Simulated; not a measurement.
Reactions of C2H4ClNSi (`C=C=N[SiH2]Cl`).

Computed with an electronic-structure code on PBE0-D4/def2-TZVP structures; ΔE is electronic, products minus reactants. CCSD(T)/CBS adds triple-zeta CCSD(T) − MP2 to the extrapolated MP2 energy (def2 sets, frozen cores). This one scheme is used for every species. Functionals use def2-TZVPP. For Ge outer-core shells are correlated without core-valence functions, which leaves a few kJ/mol of doubt a bond. Scalar relativity is left out up to krypton. Each species was taken in one conformer, which may not be the lowest.

```json
{"reaction": "`C=C=N[SiH2]Cl` + `O[SiH](O)F` → `O[SiH](F)O[SiH2]Cl` + `C=C=N`", "PBE0-D4 (kJ/mol)": "-46", "B2PLYP (kJ/mol)": "-48", "PBE-D4 (kJ/mol)": "-44"}
{"reaction": "`C=C=N[SiH2]Cl` + `B[S][GeH3]` → `Cl[SiH2][S][GeH3]` + `BN=C=C`", "PBE0-D4 (kJ/mol)": "-31", "B2PLYP (kJ/mol)": "-22", "PBE-D4 (kJ/mol)": "-35"}
{"reaction": "`C=C=N[SiH2]Cl` + CH₃OH → `CO[SiH2]Cl` + `C=C=N`", "PBE0-D4 (kJ/mol)": "-31", "B2PLYP (kJ/mol)": "-35", "PBE-D4 (kJ/mol)": "-32"}
{"reaction": "`C=C=N[SiH2]Cl` + `N[SiH2]N` → `N[SiH2]N[SiH2]Cl` + `C=C=N`", "PBE0-D4 (kJ/mol)": "-3", "B2PLYP (kJ/mol)": "1", "PBE-D4 (kJ/mol)": "-4"}
{"reaction": "`C=C=N[SiH2]Cl` + `[SiH3]S` → `[SiH3]S[SiH2]Cl` + `C=C=N`", "PBE0-D4 (kJ/mol)": "-4", "B2PLYP (kJ/mol)": "10", "PBE-D4 (kJ/mol)": "-6"}
{"reaction": "`C=C=N[SiH2]Cl` + `O[SiH](Cl)Cl` → `Cl[SiH2]O[SiH](Cl)Cl` + `C=C=N`", "PBE0-D4 (kJ/mol)": "-40", "B2PLYP (kJ/mol)": "-42", "PBE-D4 (kJ/mol)": "-37"}
```

(1) Give the CCSD(T)/CBS values in the same order. (Best estimate.)

Largest T1 diagnostic: 0.017, for `BN=C=C`.

Results:

(1) Computed: -51, -22, -35, -4, 1, -46 kJ/mol.

Wall times of runs on species here (6 to 12 atoms): PBE-D4/def2-TZVPP single point (15 runs), 0.6 to 4.3 s each on 2 to 4 threads, plus one NVIDIA H100 GPU for one of the runs; PBE0-D4/def2-TZVP vibrational analysis (10 runs), 15 s to 2 min each on 2 to 4 threads. They ran on various AMD EPYC, Arm Neoverse and Intel Xeon processors (where recorded). Some hosts and some GPUs were shared, and the program was a development build.
